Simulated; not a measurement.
Consider the ligand exchange at a Ge–O bond: `F[SiH2][O][GeH3]` + `OC(F)(F)F` → `FC(F)(F)[O][GeH3]` + `O[SiH2]F`.

Computed with an electronic-structure code on PBE0-D4/def2-TZVP structures; ΔE is electronic, products minus reactants. CCSD(T)/CBS adds triple-zeta CCSD(T) − MP2 to the extrapolated MP2 energy (def2 sets, frozen cores). DFT in def2-TZVPP. HSE06 is defined as in plane-wave codes. For Ge outer-core shells are correlated without core-valence functions, which leaves a few kJ/mol of doubt a bond. Scalar relativity is left out up to krypton. One conformer a species, not always the lowest.

| level | ΔE (kcal/mol) | difference from CCSD(T)/CBS |
| --- | --- | --- |
| PBE-D4 | 0.4 | -0.6 |
| BLYP-D4 | 0.2 | -0.8 |
| HSE06-D4 | 1.2 | 0.2 |
| BHLYP | 1.3 | 0.3 |
| RPA@PBE/def2-TZVPP | 1.0 | 0.0 |
| HF/def2-SVP | 3.5 | 2.5 |
| MP2/def2-SVP | 2.6 | 1.6 |
| SCS-MP2/def2-QZVPP | 1.3 | 0.3 |
| MP2/CBS(def2) | 0.9 | -0.1 |
| CCSD/CBS(def2) | 1.2 | 0.2 |
| CCSD(T)/CBS | 1.0 | 0 |

What do rigid-rotor, harmonic-oscillator terms from PBE0-D4/def2-TZVP frequencies (298.15 K, 1 bar) make of the CCSD(T)/CBS value? (Best estimate.)

Computed: ΔZPE = -0.5 kcal/mol, ΔH = +0.5 kcal/mol, ΔS = -11 J/(mol·K), ΔG = +1.3 kcal/mol. Modes under 50 cm⁻¹ make the entropy rough.

Largest T1 diagnostic among the species: 0.012.

Leaving LDA and LC-ωPBE aside and taking each functional with its dispersion term where it has one, the values, not all of them listed here, spread over 1.4 kcal/mol, from BLYP-D4 to BHLYP-D4. At CCSD(T), def2-SVP lies +1.6 kcal/mol from the extrapolated value and def2-TZVPP +0.2 kcal/mol. From BLYP to BHLYP (50 % exact exchange), in def2-TZVPP and without D4, ΔE moves by +1.0 kcal/mol.

CCSD(T)/CBS has its own doubt, a few kJ/mol and more with outer-core shells, so smaller differences from it don't rank the levels.

Wall-clock times of runs on species here (6 to 9 atoms): HSE06-D4/def2-TZVPP single point, 1.7 s on 2 threads; PBE0-D4/def2-TZVPP single point (4 runs), 1.4 to 3.6 s each on 2 to 4 threads; MP2/def2-QZVPP single point (4 runs), 7.5 to 28 s each on 2 to 4 threads; PBE0-D4/def2-TZVP vibrational analysis (4 runs), 38 s to 3.1 min each on 2 to 4 threads. They ran on Arm Neoverse V1 or Arm Neoverse V2 (where recorded). Some hosts were shared, so the times are rough. The program was a development build.
